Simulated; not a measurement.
Results of a calculation; reference values are marked as such.
Zr V, 36 electrons, occupied as [Ar] 3d8 4s2 4p6 5s2 (not the ground configuration). Level of theory: Dirac Kohn-Sham, exchange-only PBE, spin-unpolarised, spherical densities, point nucleus; open shells are shared between the two j in proportion to 2j + 1 (a radial shooting solver on a logarithmic mesh with Libxc functionals).

Spin-orbit splittings of the eigenvalues, e(l+1/2) - e(l-1/2), with zeta = 2 splitting/(2l+1) and mean radii in bohr:

| shell | occ. | splitting (eV) | zeta (eV) | <r> j=l-1/2 | <r> j=l+1/2 |
|---|---|---|---|---|---|
| 2p | 6 | 85.85 | 57.24 | 0.1386 | 0.1430 |
| 3p | 6 | 14.38 | 9.585 | 0.4451 | 0.4549 |
| 3d | 8 | 2.717 | 1.087 | 0.4313 | 0.4345 |
| 4p | 6 | 2.424 | 1.616 | 1.189 | 1.211 |

Cost: the calculation behind this needed 0.14 s of wall time on one thread (processor not recorded).
